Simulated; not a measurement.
InH2(OEt) (C₂H₇InO). Total charge 0; singlet. Geometry r2SCAN-D4/def2-SVP.

Cartesian coordinates in Å:
```
In 0.0632 -2.0549 0.7517
H -0.8935 -3.1855 1.6097
H 1.6300 -2.0968 0.0510
O -1.0234 -0.3705 0.6228
C -0.7622 0.8717 0.0354
C 0.5836 0.9954 -0.6605
H -1.5665 1.0966 -0.6967
H -0.8368 1.6597 0.8146
H 0.7115 1.9986 -1.0995
H 1.4147 0.8290 0.0464
H 0.6794 0.2567 -1.4750
```

In the def2 sets In takes a core potential; there is no spin–orbit coupling. LC-ωPBE has ω = 0.4 bohr⁻¹.

Task: Estimate the orbital energies around the gap (eV) with LDA (SPW92)/def2-TZVP, PBE-D4/def2-TZVP, BLYP-D4/def2-TZVP, LC-ωPBE/def2-TZVP, ωB97M-V/def2-TZVP.

Result: 
```csv
orbital,LDA (SPW92)/def2-TZVP,PBE-D4/def2-TZVP,BLYP-D4/def2-TZVP,LC-ωPBE/def2-TZVP,ωB97M-V/def2-TZVP
HOMO−13,-18.78,-18.73,-18.61,-24.12,-24.06
HOMO−12,-18.78,-18.72,-18.60,-24.08,-24.04
HOMO−11,-18.71,-18.63,-18.51,-23.97,-23.93
HOMO−10,-17.81,-17.83,-17.67,-23.44,-22.97
HOMO−9,-14.56,-14.55,-14.40,-19.83,-19.26
HOMO−8,-11.34,-11.10,-10.97,-15.82,-15.23
HOMO−7,-11.18,-11.04,-10.94,-15.64,-15.08
HOMO−6,-10.60,-10.44,-10.32,-15.12,-14.59
HOMO−5,-9.52,-9.35,-9.25,-13.70,-13.17
HOMO−4,-8.70,-8.64,-8.58,-13.00,-12.50
HOMO−3,-8.70,-8.59,-8.51,-12.80,-12.32
HOMO−2,-7.48,-7.40,-7.30,-11.39,-10.87
HOMO−1,-6.18,-6.00,-5.90,-10.06,-9.70
HOMO,-5.98,-5.81,-5.74,-9.89,-9.54
LUMO,-2.42,-2.18,-2.16,0.36,-0.09
LUMO+1,-1.34,-1.15,-1.15,1.74,1.21
LUMO+2,-0.21,-0.07,-0.03,2.36,1.88
LUMO+3,0.69,0.79,0.78,2.67,2.03
LUMO+4,1.08,1.12,1.10,3.60,3.03
LUMO+5,1.58,1.66,1.65,3.66,3.05
```

Timing: 5 timed runs behind this (inputs of 11 atoms) needed 1.1 to 7 s of wall time each (median 2.4 s), on 4 threads of Arm Neoverse V2. Among them: PBE-D4/def2-TZVP single point, 1.6 s; LC-wPBE/def2-TZVP single point, 2.4 s; BLYP-D4/def2-TZVP single point, 3.3 s; wB97M-V/def2-TZVP single point, 7 s. This isn't a like-for-like benchmark. The hosts were shared, so the times are rough. The program was a development build.
